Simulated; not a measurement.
Reactions of `NC(F)[SiH3]`.

Computed with an electronic-structure code on PBE0-D4/def2-TZVP structures; ΔE is electronic, products minus reactants. CCSD(T)/CBS adds triple-zeta CCSD(T) − MP2 to the extrapolated MP2 energy (def2 sets, frozen cores). This one scheme is used for every species. Scalar relativity is left out up to krypton. Each species was taken in one conformer, which may not be the lowest.

(1) Order these by ΔE at CCSD(T)/CBS, lowest first. (Best estimate.)
A. `NC(F)[SiH3]` → `FCN[SiH3]`
B. `NC(F)[SiH3]` + `[ZnH2]` → `F[CH]([SiH3])[ZnH]` + NH₃
C. `NC(F)[SiH3]` → `NCF` + `[SiH2]`
D. `NC(F)[SiH3]` + `[NH2][AlH2]` → `[AlH2][NH][SiH3]` + `NCF`

Largest T1 diagnostic: 0.016, for `[ZnH2]`.

## Answers

(1) D (-19.0 kcal/mol), A (-16.0 kcal/mol), B (-4.4 kcal/mol), C (+49.9 kcal/mol).

Wall times of runs on species here: PBE0-D4/def2-TZVP vibrational analysis (9 runs), 0.9 s to 2.5 min each. They ran on 2 to 4 threads of various AMD EPYC and Arm Neoverse processors (where recorded). Some shared hosts; development build.
